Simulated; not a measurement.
**Nudged elastic band run: FH5O3Sn**

input.yaml

```yaml
crystal:
  periodic: [false, false, false]
  atoms:
    - { symbol: Sn, position_ang: [-0.03009, 0.08889, -0.017218] }
    - { symbol: O, position_ang: [0.042019, 0.000577, 2.064744] }
    - { symbol: H, position_ang: [-0.851971, -0.031547, 2.462461] }
    - { symbol: O, position_ang: [1.837015, -0.333175, -0.608037] }
    - { symbol: H, position_ang: [1.810275, -1.221797, -1.021266] }
    - { symbol: H, position_ang: [-0.889733, 1.389972, -0.733294] }
    - { symbol: O, position_ang: [-1.146582, -1.539239, -0.453616] }
    - { symbol: H, position_ang: [-0.836338, -2.309562, 0.065419] }
    - { symbol: F, position_ang: [1.14592, 1.98024, 1.251139] }
    - { symbol: H, position_ang: [0.783786, 1.334741, 1.917769] }
basis:
  gaussian: { orbitals: def2-SVP }
hamiltonian:
  xc: blyp
  dispersion: d4
neb:
  order_check: false
  images: 5
  f_tol: 0.03
  max_iterations: 60
  final_atoms:
    - { symbol: Sn, position_ang: [0.19451848, 0.34084822, -0.68924645] }
    - { symbol: O, position_ang: [-0.25493674, -0.45711209, 2.68432573] }
    - { symbol: H, position_ang: [-1.06111387, -0.04254655, 3.05195035] }
    - { symbol: O, position_ang: [1.86636407, -0.22916587, -1.63096381] }
    - { symbol: H, position_ang: [2.20388698, -1.05953419, -1.23408736] }
    - { symbol: H, position_ang: [-0.63957971, 1.46003732, -1.69419595] }
    - { symbol: O, position_ang: [-0.79441718, -1.19625009, 0.09173594] }
    - { symbol: H, position_ang: [-0.66875372, -1.12080377, 1.08680206] }
    - { symbol: F, position_ang: [0.77044829, 1.35127638, 0.94898892] }
    - { symbol: H, position_ang: [0.24788439, 0.31235063, 2.31279158] }
  initial_path:
    images:
      - { positions_ang: [[-0.03009, 0.08889, -0.017218], [0.042019, 0.000577, 2.064744], [-0.851971, -0.031547, 2.462461], [1.837015, -0.333175, -0.608037], [1.810275, -1.221797, -1.021266], [-0.889733, 1.389972, -0.733294], [-1.146582, -1.539239, -0.453616], [-0.836338, -2.309562, 0.065419], [1.14592, 1.98024, 1.251139], [0.783786, 1.334741, 1.917769]] }
      - { positions_ang: [[-0.02198761, 0.05614531, -0.01111323], [0.03539523, 0.01265362, 2.14665145], [-0.86261934, -0.09946138, 2.52965876], [1.83617143, -0.23127899, -0.62991671], [1.9225005, -1.14206335, -0.93917732], [-0.86937157, 1.3935993, -0.68775977], [-1.07799934, -1.56579604, -0.50517964], [-1.01996975, -2.22895093, 0.10317001], [1.14555579, 1.89253808, 1.04644756], [0.77662566, 1.27171438, 1.87531989]] }
      - { positions_ang: [[-0.01388522, 0.02340062, -0.00500845], [0.02877146, 0.02473023, 2.22855891], [-0.87326767, -0.16737576, 2.59685653], [1.83532787, -0.12938297, -0.65179643], [2.03472601, -1.0623297, -0.85708865], [-0.84901015, 1.3972266, -0.64222554], [-1.00941668, -1.59235308, -0.55674327], [-1.2036015, -2.14833985, 0.14092101], [1.14519157, 1.80483616, 0.84175612], [0.76946532, 1.20868776, 1.83287078]] }
      - { positions_ang: [[-0.00578284, -0.00934407, 0.00109632], [0.02214769, 0.03680685, 2.31046636], [-0.88391601, -0.23529014, 2.66405429], [1.8344843, -0.02748696, -0.67367614], [2.14695151, -0.98259606, -0.77499997], [-0.82864872, 1.4008539, -0.59669132], [-0.94083402, -1.61891012, -0.60830691], [-1.38723324, -2.06772878, 0.17867202], [1.14482736, 1.71713424, 0.63706468], [0.76230497, 1.14566115, 1.79042167]] }
      - { positions_ang: [[0.06098427, 0.10738669, -0.22901794], [-0.07021379, -0.12783279, 2.43508615], [-0.94298196, -0.17104228, 2.79335297], [1.84511089, -0.09471326, -0.99277203], [2.16593, -1.0082421, -0.9280291], [-0.76562572, 1.42058171, -0.96252619], [-0.89202841, -1.47802345, -0.37495929], [-1.14774007, -1.75208711, 0.48138203], [1.02003434, 1.59518162, 0.74103943], [0.59083145, 0.86789098, 1.96454497]] }
      - { positions_ang: [[0.12775138, 0.22411745, -0.4591322], [-0.16257527, -0.29247244, 2.55970594], [-1.00204792, -0.10679442, 2.92265166], [1.85573748, -0.16193957, -1.31186792], [2.18490849, -1.03388815, -1.08105823], [-0.70260271, 1.44030952, -1.32836107], [-0.84322279, -1.33713677, -0.14161168], [-0.90824689, -1.43644544, 0.78409205], [0.89524132, 1.473229, 0.84501418], [0.41935792, 0.5901208, 2.13866827]] }
      - { positions_ang: [[0.19451848, 0.34084822, -0.68924645], [-0.25493674, -0.45711209, 2.68432573], [-1.06111387, -0.04254655, 3.05195035], [1.86636407, -0.22916587, -1.63096381], [2.20388698, -1.05953419, -1.23408736], [-0.63957971, 1.46003732, -1.69419595], [-0.79441718, -1.19625009, 0.09173594], [-0.66875372, -1.12080377, 1.08680206], [0.77044829, 1.35127638, 0.94898892], [0.24788439, 0.31235063, 2.31279158]] }
```

Launched with:

```bash
$ dft run input.yaml --threads 2 --pin off --max-ram 3072MiB --backend cpu --events-out ev --progress --plain --runs-dir out
```

Output, in part (warnings, iteration lines, the closing report on the highest movable image, with atoms numbered from 0):

```
NEB end point (image 0): max|allowed force component| = 1.384e-2 eV/Å (the criterion of neb.relax_end_points is 1.000e-2)
NEB end point (image 6): max|allowed force component| = 1.221e-2 eV/Å (the criterion of neb.relax_end_points is 1.000e-2)
NEB iter   1: max|band force component| = 4.463e0 eV/Å  barrier→ = 2.0141 eV  barrier← = 2.5133 eV  Δτ_max = 0.2000 Å  (200 SCF iters)
NEB iter   2: max|band force component| = 2.699e0 eV/Å  barrier→ = 1.1640 eV  barrier← = 1.6633 eV  Δτ_max = 0.2000 Å  (176 SCF iters)
NEB iter   3: max|band force component| = 2.571e0 eV/Å  barrier→ = 0.5194 eV  barrier← = 1.0187 eV  Δτ_max = 0.1844 Å  (169 SCF iters)
NEB iter   4: max|band force component| = 1.260e0 eV/Å  barrier→ = 0.2662 eV  barrier← = 0.7654 eV  Δτ_max = 0.2000 Å  (163 SCF iters)
NEB iter   5: max|band force component| = 1.165e0 eV/Å  barrier→ = 0.1612 eV  barrier← = 0.6604 eV  Δτ_max = 0.2000 Å  (166 SCF iters)
NEB iter   6: max|band force component| = 8.696e-1 eV/Å  barrier→ = 0.1350 eV  barrier← = 0.6342 eV  Δτ_max = 0.2000 Å  (163 SCF iters)
NEB iter   7: max|band force component| = 5.424e-1 eV/Å  barrier→ = 0.0743 eV  barrier← = 0.5735 eV  Δτ_max = 0.2000 Å  (154 SCF iters)
NEB iter   8: max|band force component| = 3.722e-1 eV/Å  barrier→ = 0.0616 eV  barrier← = 0.5609 eV  CI = image 1  Δτ_max = 0.1986 Å  (157 SCF iters)
NEB iter   9: max|band force component| = 3.684e0 eV/Å  barrier→ = 0.1294 eV  barrier← = 0.6286 eV  CI = image 2  Δτ_max = 0.1012 Å  (164 SCF iters)
NEB iter  10: max|band force component| = 3.996e0 eV/Å  barrier→ = 0.0990 eV  barrier← = 0.5982 eV  CI = image 2  Δτ_max = 0.2000 Å  (152 SCF iters)
NEB iter  11: max|band force component| = 3.621e0 eV/Å  barrier→ = 0.1910 eV  barrier← = 0.6902 eV  CI = image 1  Δτ_max = 0.1994 Å  (174 SCF iters)
NEB iter  12: max|band force component| = 2.548e0 eV/Å  barrier→ = 0.0509 eV  barrier← = 0.5501 eV  CI = image 1  Δτ_max = 0.1966 Å  (162 SCF iters)
NEB iter  13: max|band force component| = 9.626e-1 eV/Å  barrier→ = -0.0984 eV  barrier← = 0.4008 eV  CI = image 1  Δτ_max = 0.2000 Å  (170 SCF iters)
NEB iter  14: max|band force component| = 5.025e-1 eV/Å  barrier→ = -0.0859 eV  barrier← = 0.4134 eV  CI = image 1  Δτ_max = 0.2000 Å  (161 SCF iters)
NEB iter  15: max|band force component| = 4.128e-1 eV/Å  barrier→ = -0.0744 eV  barrier← = 0.4248 eV  CI = image 1  Δτ_max = 0.2000 Å  (166 SCF iters)
NEB iter  16: max|band force component| = 3.106e-1 eV/Å  barrier→ = -0.0057 eV  barrier← = 0.4936 eV  CI = image 1  Δτ_max = 0.1006 Å  (171 SCF iters)
NEB iter  17: max|band force component| = 2.747e-1 eV/Å  barrier→ = 0.0508 eV  barrier← = 0.5500 eV  CI = image 1  Δτ_max = 0.0502 Å  (155 SCF iters)
NEB iter  18: max|band force component| = 2.401e-1 eV/Å  barrier→ = 0.0483 eV  barrier← = 0.5475 eV  CI = image 1  Δτ_max = 0.1005 Å  (154 SCF iters)
NEB iter  19: max|band force component| = 1.406e-1 eV/Å  barrier→ = 0.0538 eV  barrier← = 0.5530 eV  CI = image 1  Δτ_max = 0.1017 Å  (154 SCF iters)
NEB iter  20: max|band force component| = 1.832e-1 eV/Å  barrier→ = 0.0564 eV  barrier← = 0.5557 eV  CI = image 1  Δτ_max = 0.0503 Å  (155 SCF iters)
NEB iter  21: max|band force component| = 1.452e-1 eV/Å  barrier→ = 0.0545 eV  barrier← = 0.5538 eV  CI = image 1  Δτ_max = 0.0502 Å  (152 SCF iters)
NEB iter  22: max|band force component| = 1.386e-1 eV/Å  barrier→ = 0.0530 eV  barrier← = 0.5522 eV  CI = image 1  Δτ_max = 0.0502 Å  (150 SCF iters)
NEB iter  23: max|band force component| = 2.200e-1 eV/Å  barrier→ = 0.0526 eV  barrier← = 0.5518 eV  CI = image 1  Δτ_max = 0.1013 Å  (147 SCF iters)
NEB iter  24: max|band force component| = 1.294e-1 eV/Å  barrier→ = 0.0525 eV  barrier← = 0.5517 eV  CI = image 1  Δτ_max = 0.1660 Å  (154 SCF iters)
NEB iter  25: max|band force component| = 1.233e-1 eV/Å  barrier→ = 0.0524 eV  barrier← = 0.5516 eV  CI = image 1  Δτ_max = 0.1994 Å  (153 SCF iters)
NEB iter  26: max|band force component| = 1.881e-1 eV/Å  barrier→ = 0.0523 eV  barrier← = 0.5516 eV  CI = image 1  Δτ_max = 0.0475 Å  (154 SCF iters)
NEB iter  27: max|band force component| = 1.557e-1 eV/Å  barrier→ = 0.0523 eV  barrier← = 0.5515 eV  CI = image 1  Δτ_max = 0.0302 Å  (138 SCF iters)
NEB iter  28: max|band force component| = 1.074e-1 eV/Å  barrier→ = 0.0523 eV  barrier← = 0.5515 eV  CI = image 1  Δτ_max = 0.0148 Å  (139 SCF iters)
NEB iter  29: max|band force component| = 8.596e-2 eV/Å  barrier→ = 0.0523 eV  barrier← = 0.5515 eV  CI = image 1  Δτ_max = 0.0817 Å  (138 SCF iters)
NEB iter  30: max|band force component| = 4.818e-2 eV/Å  barrier→ = 0.0523 eV  barrier← = 0.5515 eV  CI = image 1  Δτ_max = 0.0345 Å  (140 SCF iters)
NEB iter  31: max|band force component| = 1.714e-2 eV/Å  barrier→ = 0.0523 eV  barrier← = 0.5515 eV  CI = image 1  Δτ_max = 0.0000 Å  (286 SCF iters)
Total energy: -14762.17282802 eV, -542.4998452695 hartree
Atom 0 at     0.047861     0.188772    -0.056706 Å, force    -0.000172     0.000016    -0.000046 eV/Å
Atom 1 at     0.023354    -0.001758     2.108961 Å, force     0.000098    -0.000542     0.000110 eV/Å
Atom 2 at    -0.869330     0.078763     2.503269 Å, force    -0.000032     0.000429    -0.000042 eV/Å
Atom 3 at     1.890862    -0.339942    -0.637848 Å, force     0.000319     0.000024    -0.000009 eV/Å
Atom 4 at     1.805390    -1.220540    -1.061820 Å, force    -0.000153    -0.000017    -0.000023 eV/Å
Atom 5 at    -0.885873     1.414339    -0.816963 Å, force    -0.000065     0.000050     0.000044 eV/Å
Atom 6 at    -1.068243    -1.466714    -0.403783 Å, force     0.000115     0.000008     0.000028 eV/Å
Atom 7 at    -0.747986    -2.212459     0.144525 Å, force    -0.000001    -0.000048    -0.000040 eV/Å
Atom 8 at     1.049127     1.826348     1.193275 Å, force    -0.000045    -0.000075    -0.000014 eV/Å
Atom 9 at     0.619138     1.092290     1.955189 Å, force    -0.000065     0.000155    -0.000007 eV/Å
Dipole moment:    -0.435296    -0.256161     0.181283 e Å
```

The run converged. A vibrational analysis at the climbing image gives one clearly imaginary mode, 356i cm⁻¹: a first-order saddle point. The orbitals stay closed-shell, which can raise the energy where a bond breaks towards radicals; this wasn't checked here.

Final band (atoms are numbered from 1 in the order of the input):

```tsv
image	path coordinate (Å)	energy (kJ/mol)	Sn1–O2 (Å)	F9–H10 (Å)	O2–H10 (Å)
0	0.00	0.0	2.09	1.00	1.53
1	0.45	5.0	2.17	1.14	1.26
2	1.15	-17.8	2.44	1.64	1.01
3	1.85	-24.2	2.73	1.75	0.99
4	2.55	-34.7	3.13	1.78	0.99
5	3.25	-46.3	3.39	1.78	0.99
6	3.94	-48.2	3.50	1.79	0.99
```

Run time: 120 s on 2 threads of AMD EPYC 9B45 (Zen 5) (shared host), peak memory 0.17 GiB.
